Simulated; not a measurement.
Reactions of Cl2F2Zr, SMILES `[F][Zr]([F])([Cl])[Cl]`.

Isolated molecules relaxed with PBE0-D4/def2-TZVP; ΔE leaves out vibrations. CCSD(T)/CBS is the MP2 limit (def2-TZVPP, def2-QZVPP) plus CCSD(T) − MP2 in def2-TZVPP, frozen cores. This one scheme is used for every species. DFT in def2-TZVPP. Elements past krypton have def2 core potentials. For Br, Ga, I, Se, Sn, Ta, Zr outer-core shells are correlated without core-valence functions, which leaves a few kJ/mol of doubt a bond. Scalar relativity is left out up to krypton. One conformer a species, not always the lowest. Close contacts that the SMILES don't draw, and that count in the energies: H···Zr 2.72 Å in `C[Se][Zr]([F])([F])[Cl]`.

```csv
reaction,CCSD(T)/CBS(def2) (kJ/mol)
`[F][Zr]([F])([Cl])[Cl]` + `C#CC=C` → `C#[C][Zr]([F])([Cl])[Cl]` + `C=CF`,215
`[F][Zr]([F])([Cl])[Cl]` + `C=C(C)[SeH]` → `[F][Zr]([F])([Cl])[SeH]` + `C=C(C)Cl`,72
`[F][Zr]([F])([Cl])[Cl]` + `[O]=[Ta]([OH])([F])[Cl]` → `[F][Zr]([Cl])([Cl])[Cl]` + `[O]=[Ta]([OH])([F])[F]`,?
`[F][Zr]([F])([Cl])[Cl]` + CH₃NH₂ → `[NH2][Zr]([F])([Cl])[Cl]` + `CF`,113
`[F][Zr]([F])([Cl])[Cl]` + `[OH][SnH2][SH]` → `[F][Zr]([SH])([Cl])[Cl]` + `[OH][SnH2][F]`,84
`[F][Zr]([F])([Cl])[Cl]` + `C[Se][SnH2][Cl]` → `C[Se][Zr]([F])([F])[Cl]` + `[Cl][SnH2][Cl]`,?
`[F][Zr]([F])([Cl])[Cl]` + `[Cl][Ga]([Br])[Br]` → `[F][Zr]([Cl])([Cl])[Br]` + `[F][Ga]([Cl])[Br]`,61
`[F][Zr]([F])([Cl])[Cl]` + `F[SiH2]I` → `[F][Zr]([F])([F])[Cl]` + `Cl[SiH2]I`,22
`[F][Zr]([F])([Cl])[Cl]` + `BrC(Br)I` → `[F][Zr]([Cl])([Cl])[Br]` + `FC(Br)I`,31
`[F][Zr]([F])([Cl])[Cl]` + `C#C[SiH2]CC` → `C#[C][Zr]([F])([Cl])[Cl]` + `CC[SiH2]F`,?
```

Question: Fill in the missing values. (An estimate is asked.)

Answer: The calculation gave: `[F][Zr]([F])([Cl])[Cl]` + `[O]=[Ta]([OH])([F])[Cl]` → `[F][Zr]([Cl])([Cl])[Cl]` + `[O]=[Ta]([OH])([F])[F]`: -6.9 kJ/mol; `[F][Zr]([F])([Cl])[Cl]` + `C[Se][SnH2][Cl]` → `C[Se][Zr]([F])([F])[Cl]` + `[Cl][SnH2][Cl]`: +53.4 kJ/mol; `[F][Zr]([F])([Cl])[Cl]` + `C#C[SiH2]CC` → `C#[C][Zr]([F])([Cl])[Cl]` + `CC[SiH2]F`: +50.4 kJ/mol.

Largest T1 diagnostic: 0.020, for `[O]=[Ta]([OH])([F])[F]`.

Wall times of runs on species here (4 to 13 atoms): PBE0-D4/def2-TZVPP single point (29 runs), 0.55 to 4.9 s each on 2 to 4 threads, plus one NVIDIA H100 GPU for one of the runs; PBE0-D4/def2-TZVP vibrational analysis (27 runs), 7.5 s to 2.9 min each on 2 to 4 threads, plus one NVIDIA H100 GPU for 3 of the runs. They ran on various AMD EPYC, Arm Neoverse and Intel Xeon processors (where recorded). Some hosts and some GPUs were shared, and the program was a development build.
